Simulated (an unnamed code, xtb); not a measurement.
System: CoI2 (charge 0, quartet). The spin state was set by rule; other spins were not relaxed. SMILES: [I][Co][I]

Atoms: Co1, I2, I3. Bonds: Co1-I2, Co1-I3.

Optimised bond lengths (Å) and angles (degrees) at several levels: GFN-FF with xtb; GFN1-xTB with xtb; GFN2-xTB with xtb; B3LYP-D3(BJ)/def2-TZVP with the unnamed code. The GFN-FF and GFN1-xTB runs started from the exactly linear B3LYP geometry, so their angle is held by symmetry and was not checked by frequencies; at GFN2-xTB the linear structure has only real frequencies.

```
coordinate  GFN-FF  GFN1-xTB  GFN2-xTB  B3LYP-D3(BJ)/def2-TZVP
----------  ------  --------  --------  ----------------------
Co1-I2       2.351     2.374     2.352                   2.431
I2-Co1-I3    180.0     180.0     180.0                   180.0
```
